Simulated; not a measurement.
Reaction (formal exchange of groups at the In–C bond): `C[CH2][In]([F])[SH]` + `CC(=O)N(C)C` → `C[N](C)[In]([F])[SH]` + `CCC(C)=O`

Computed with an electronic-structure code on PBE0-D4/def2-TZVP structures; ΔE is electronic, products minus reactants. CBS: MP2 limit from def2 TZ/QZ plus the TZ coupled-cluster correction, frozen cores. Functionals use def2-TZVPP. B3LYP here is the variant with VWN-RPA as its local correlation; programs differ in this. Elements past krypton have def2 core potentials. For In outer-core shells are correlated without core-valence functions, which leaves a few kJ/mol of doubt a bond. Each species was taken in one conformer, which may not be the lowest.

```tsv
level	ΔE (kJ/mol)
PBE0-D4	49.3
ωB97X-V	38.3
ωB97M-V	40.1
PBE0	48.8
B3LYP	44.0
HF/def2-TZVPP	27.0
MP2/def2-QZVPP	36.0
SCS-MP2/def2-QZVPP	30.3
```

(1) What does CCSD(T)/CBS give? (Best estimate.)

Largest T1 diagnostic among the species: 0.015.

## Answers

(1) Computed: +31.4 kJ/mol. The listed levels differ from it by 17.9, 6.9, 8.7, 17.4, 12.6, -4.4, 4.6, -1.1 kJ/mol.

In def2-TZVPP, CCSD(T) changes the Hartree–Fock value by +6.8 kJ/mol (the triples alone add +2.3 kJ/mol) and MP2 changes it by +10.7 kJ/mol.

CCSD(T)/CBS has its own doubt, a few kJ/mol and more with outer-core shells, so smaller differences from it don't rank the levels.

Wall times of runs on species here: PBE0-D4/def2-TZVP vibrational analysis (3 runs), 2.9 to 6.2 min each. They ran on 2 to 4 threads of AMD EPYC 7R13 or Intel Xeon at 2.8 GHz (where recorded), plus one NVIDIA H100 GPU for one of the runs. Some shared hosts and GPUs; development build.
